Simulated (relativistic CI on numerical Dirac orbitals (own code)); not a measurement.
**Mc¹⁰⁸⁺: computed level list**

Method of calculation: Dirac-Coulomb-Breit CI, KLI orbitals optimised for each configuration, model QED (radiative potential, 1s self-energy scaled to tabulated hydrogen-like ionisation energies up to Z = 110 and extrapolated), unscaled Slater integrals (own radial code, finite nucleus).

Configuration list (outside the closed core 1s2): 2s2 2p3, 2s 2p4, 2p5, 2s2 2p2 3s, 2s2 2p2 3p, 2s2 2p2 3d, 2p4 3s, 2s 2p3 3s, 2p4 3p, 2s2 2p2 4s, 2p4 3d, 2s2 2p2 4p, 2s 2p3 3p, 2s2 2p 3s2, 2s2 2p2 4d, 2s2 2p2 4f. Levels of other configurations are missing.

| No. | Configuration | Term | J | E (10³ cm⁻¹) | % | Next component (%) | jj configuration (%) |
| --- | --- | --- | --- | --- | --- | --- | --- |
| 41 | 2s 2p3 3p | 2D | 3/2 | 271775 | 37 | 20 4F | 2s 2p3/2 3p1/2 (100) |
| 42 | 2s2 2p2 3p | 4D° | 5/2 | 296734 | 49 | 37 4P° | 2p1/2 2p3/2 3p3/2 (100) |
| 43 | 2s2 2p2 3p | 2F° | 7/2 | 296754 | 66 | 34 4D° | 2p1/2 2p3/2 3p3/2 (100) |
| 44 | 2s2 2p2 3p | 2P° | 1/2 | 296763 | 38 | 29 4P° | 2p1/2 2p3/2 3p3/2 (100) |
| 45 | 2s2 2p2 3p | 2D° | 3/2 | 296771 | 51 | 35 2P° | 2p1/2 2p3/2 3p3/2 (100) |
| 46 | 2s2 2p2 3p | 4S° | 3/2 | 297221 | 37 | 30 2D° | 2p1/2 2p3/2 3p3/2 (100) |
| 47 | 2s2 2p2 3p | 2D° | 5/2 | 297233 | 68 | 14 2F° | 2p1/2 2p3/2 3p3/2 (100) |
| 48 | 2s2 2p2 3p | 2P° | 1/2 | 297669 | 87 | 9 4D° | 2p1/2 2p3/2 3p3/2 (100) |
| 49 | 2s2 2p2 3d | 4F | 5/2 | 298092 | 45 | 44 2F | 2p1/2 2p3/2 3d3/2 (100) |
| 50 | 2s2 2p2 3d | 4F | 3/2 | 298145 | 43 | 27 2P | 2p1/2 2p3/2 3d3/2 (100) |
| 51 | 2s2 2p2 3d | 2G | 7/2 | 298183 | 59 | 25 2F | 2p1/2 2p3/2 3d3/2 (100) |
| 52 | 2s2 2p2 3d | 4D | 1/2 | 298295 | 70 | 17 2P | 2p1/2 2p3/2 3d3/2 (100) |
| 53 | 2s2 2p2 3d | 2D | 5/2 | 298344 | 39 | 27 2F | 2p1/2 2p3/2 3d3/2 (100) |
| 54 | 2s2 2p2 3d | 2D | 3/2 | 298388 | 48 | 23 2P | 2p1/2 2p3/2 3d3/2 (100) |
| 55 | 2s2 2p2 3d | 2P | 1/2 | 298568 | 39 | 26 2S | 2p1/2 2p3/2 3d3/2 (100) |
| 56 | 2s 2p3 3p | 4D | 7/2 | 301051 | 51 | 23 6P | 2s 2p3/2 3p3/2 (100) |
| 57 | 2s 2p3 3p | 2P | 3/2 | 301264 | 33 | 28 4P | 2s 2p3/2 3p3/2 (100) |
| 58 | 2s 2p3 3p | 4P | 5/2 | 301534 | 39 | 29 2D | 2s 2p3/2 3p3/2 (100) |
| 59 | 2s 2p3 3p | 2P | 1/2 | 301653 | 42 | 25 4P | 2s 2p3/2 3p3/2 (100) |
| 60 | 2s 2p3 3p | 2D | 5/2 | 302627 | 35 | 28 4P | 2s 2p3/2 3p3/2 (100) |
| 61 | 2s 2p3 3p | 2P | 3/2 | 302921 | 39 | 23 2D | 2s 2p3/2 3p3/2 (99) |
| 62 | 2s 2p3 3p | 4P | 1/2 | 302982 | 36 | 31 2P | 2s 2p3/2 3p3/2 (99) |
| 63 | 2s2 2p2 3d | 4D | 7/2 | 303907 | 49 | 36 4F | 2p1/2 2p3/2 3d5/2 (100) |
| 64 | 2s2 2p2 3d | 2G | 9/2 | 303954 | 66 | 34 4F | 2p1/2 2p3/2 3d5/2 (100) |
| 65 | 2s2 2p2 3d | 2P | 3/2 | 304109 | 49 | 22 4P | 2p1/2 2p3/2 3d5/2 (99) |
| 66 | 2s2 2p2 3d | 2F | 5/2 | 304109 | 40 | 34 2D | 2p1/2 2p3/2 3d5/2 (100) |
| 67 | 2s2 2p2 3d | 4P | 5/2 | 304277 | 45 | 34 2D | 2p1/2 2p3/2 3d5/2 (100) |
| 68 | 2s2 2p2 3d | 2F | 7/2 | 304299 | 72 | 17 4F | 2p1/2 2p3/2 3d5/2 (100) |
| 69 | 2s2 2p2 3d | 2D | 3/2 | 304520 | 59 | 23 2P | 2p1/2 2p3/2 3d5/2 (100) |
| 70 | 2s2 2p2 3d | 2P | 1/2 | 304552 | 54 | 39 2S | 2p1/2 2p3/2 3d5/2 (99) |
| 71 | 2s 2p4 | 4P | 1/2 | 322833 | 43 | 34 2S | 2s 2p3/2^4 (100) |
| 72 | 2p5 | 2P° | 1/2 | 327980 | 100 |  | 2p1/2 2p3/2^4 (100) |
| 73 | 2s2 2p2 4s | 4P | 3/2 | 352179 | 86 | 13 2P | 2p1/2 2p3/2 4s (100) |
| 74 | 2s2 2p2 4s | 2P | 1/2 | 352223 | 67 | 33 4P | 2p1/2 2p3/2 4s (100) |
| 75 | 2s2 2p2 4s | 2D | 5/2 | 352228 | 66 | 34 4P | 2p1/2 2p3/2 4s (100) |
| 76 | 2s2 2p2 4s | 2D | 3/2 | 352279 | 66 | 31 2P | 2p1/2 2p3/2 4s (100) |
| 77 | 2s2 2p2 4p | 4P° | 1/2 | 352718 | 50 | 28 4D° | 2p1/2 2p3/2 4p1/2 (100) |
| 78 | 2s2 2p2 4p | 4D° | 3/2 | 352731 | 53 | 23 2D° | 2p1/2 2p3/2 4p1/2 (100) |
| 79 | 2s2 2p2 4p | 2F° | 5/2 | 352759 | 52 | 30 2D° | 2p1/2 2p3/2 4p1/2 (100) |
| 80 | 2s2 2p2 4p | 2P° | 3/2 | 353147 | 44 | 25 2D° | 2p1/2 2p3/2 4p1/2 (100) |
| 81 | 2s2 2p2 4p | 4D° | 5/2 | 365362 | 52 | 34 4P° | 2p1/2 2p3/2 4p3/2 (100) |
| 82 | 2s2 2p2 4p | 2P° | 1/2 | 365380 | 38 | 29 4P° | 2p1/2 2p3/2 4p3/2 (100) |
| 83 | 2s2 2p2 4p | 2D° | 3/2 | 365391 | 53 | 27 2P° | 2p1/2 2p3/2 4p3/2 (100) |
| 84 | 2s2 2p2 4p | 2F° | 7/2 | 365400 | 66 | 34 4D° | 2p1/2 2p3/2 4p3/2 (100) |
| 85 | 2s2 2p2 4p | 4S° | 3/2 | 365521 | 35 | 28 2D° | 2p1/2 2p3/2 4p3/2 (100) |

Energies count from the lowest computed level; ° marks odd parity. Filled j subshells are mostly left out of the jj labels.

The mean weight of the leading LS term, summed over parents, in these 45 levels is 52 %, and that of the leading jj configuration (from the same eigenvectors) 100 %, so jj coupling describes them better and the LS labels are nominal.

At this charge energies of transitions that change n are usually good to better than 1 %, and those within a shell (Δn = 0) to a few per cent.

LS names give the leading component of a level, which can be under half, so a name can repeat, a term be missing and a line seem to break the LS rules.

Time and hardware: the calculation behind this took 1.7 s (wall time) on one thread (processor not recorded).
